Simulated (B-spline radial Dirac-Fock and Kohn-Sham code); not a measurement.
**Scattering functions of Ra¹³⁺**

System: Ra¹³⁺ in the configuration 1s2 2s2 2p6 3s2 3p6 3d10 4s2 4p6 4d10 4f14 5s2 5p6 5d7.

Level of theory: Dirac-Fock orbitals of the configuration average with a finite nucleus; a radial B-spline solver. f₀ is the Fourier transform of the spherical electron density, S the Waller-Hartree incoherent function, and s = sin θ/λ. The electron scattering factor follows from the Mott-Bethe formula f_e = 0.023934 Å⁻¹·(Z − f₀)/s².

```
s (Å⁻¹)      f₀       S  f_e (Å)
      0  75.000   0.000        –
   0.06  74.527   0.406   89.571
   0.08  74.164   0.714   51.742
   0.09  73.946   0.898   41.528
   0.12  73.148   1.558   24.685
   0.14  72.504   2.079   18.922
   0.18  70.974   3.279   12.577
   0.22  69.162   4.633    9.316
   0.27  66.589   6.452    7.029
   0.34  62.619   9.070    5.255
   0.42  57.894  12.013    4.085
   0.52  52.201  15.539    3.169
   0.64  46.167  19.562    2.444
   0.79  40.027  24.195    1.840
   0.98  33.975  29.182    1.346
   1.21  28.188  33.994    0.978
    1.5  22.532  38.977    0.696
   1.85  17.944  44.148    0.490
   2.29  14.724  49.660    0.334
   2.83  12.311  54.872    0.226
   3.51   9.681  59.314    0.152
   4.34   7.130  62.892    0.103
   5.37   5.398  65.930    0.069
```

f₀ starts at the number of electrons, 75, and has fallen to half at s ≈ 0.87 Å⁻¹. The sum of ⟨r²⟩ over the electrons is 17.94 bohr². For an ion f_e diverges as s goes to zero, because of the net charge.

Values without a named source are computed, but for edge energies of neutral atoms, which are taken from tables.
